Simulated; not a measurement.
Fl, configuration [Rn] 5f14 6d10 7s2 7p2 (a chosen configuration; the ground configuration is not known). Method: scalar-relativistic Kohn-Sham, SOGGA, spin-polarised, spherical densities, point nucleus; open shells are filled with parallel spins first (spin-orbit coupling, left out, can overturn this in heavy ions); computed with a radial shooting solver on a logarithmic mesh with Libxc functionals.

Radial electron density D(r) = 4 pi r^2 rho(r):

| r (bohr) | D(r) (e/bohr) | spin D(r) |
|---|---|---|
| 0.002621 | 157.9 | -0.000181 |
| 0.003076 | 168.9 | -0.000111 |
| 0.003609 | 177.4 | 0.00000704 |
| 0.00427 | 182.7 | 0.000203 |
| 0.005011 | 183.7 | 0.000484 |
| 0.00588 | 180.5 | 0.000885 |
| 0.0069 | 173.6 | 0.00144 |
| 0.008162 | 163.9 | 0.00221 |
| 0.009579 | 155.2 | 0.00315 |
| 0.01124 | 150.2 | 0.00427 |
| 0.01319 | 152.4 | 0.00549 |
| 0.0156 | 164.8 | 0.00671 |
| 0.01831 | 185.5 | 0.00751 |
| 0.02149 | 210.4 | 0.00756 |
| 0.02522 | 231.7 | 0.00646 |
| 0.02983 | 241.0 | 0.00387 |
| 0.03501 | 233.0 | 0.000425 |
| 0.04108 | 213.0 | -0.00276 |
| 0.04821 | 194.0 | -0.00383 |
| 0.05703 | 191.4 | -0.00108 |
| 0.06692 | 209.4 | 0.00461 |
| 0.07853 | 233.2 | 0.00969 |
| 0.09216 | 239.2 | 0.00961 |
| 0.109 | 214.7 | 0.00345 |
| 0.1279 | 179.9 | -0.00129 |
| 0.1501 | 164.4 | 0.00301 |
| 0.1762 | 176.2 | 0.0134 |
| 0.2084 | 188.3 | 0.0153 |
| 0.2446 | 168.3 | 0.00383 |
| 0.287 | 123.4 | -0.000866 |
| 0.3368 | 86.97 | 0.0173 |
| 0.3984 | 77.25 | 0.0356 |
| 0.4676 | 80.36 | 0.0173 |
| 0.5487 | 75.03 | -0.0120 |
| 0.6439 | 59.35 | 0.00875 |
| 0.7617 | 42.37 | 0.0792 |
| 0.8939 | 31.47 | 0.102 |
| 1.049 | 24.42 | 0.0278 |
| 1.231 | 18.73 | -0.0686 |
| 1.456 | 13.38 | -0.0507 |
| 1.709 | 9.128 | 0.135 |
| 2.005 | 5.884 | 0.410 |
| 2.353 | 3.601 | 0.644 |
| 2.784 | 2.066 | 0.743 |
| 3.267 | 1.201 | 0.683 |
| 3.834 | 0.6950 | 0.527 |
| 4.499 | 0.3873 | 0.344 |
| 5.322 | 0.1907 | 0.183 |
| 6.245 | 0.08513 | 0.0841 |
| 7.329 | 0.03235 | 0.0323 |
| 8.6 | 0.009922 | 0.00992 |
| 10.17 | 0.002142 | 0.00214 |
| 11.94 | 0.0003627 | 0.000363 |

D(r) has 5 maxima, at r = 0.00481, 0.0298, 0.0878, 0.207, 0.475 bohr, and minima at 0.0117, 0.0535, 0.150, 0.392 bohr, inside which lie 1.77, 10.44, 30.25, 62.88 electrons.

Time and hardware: the calculation behind this took 0.62 s on one thread (processor not recorded).
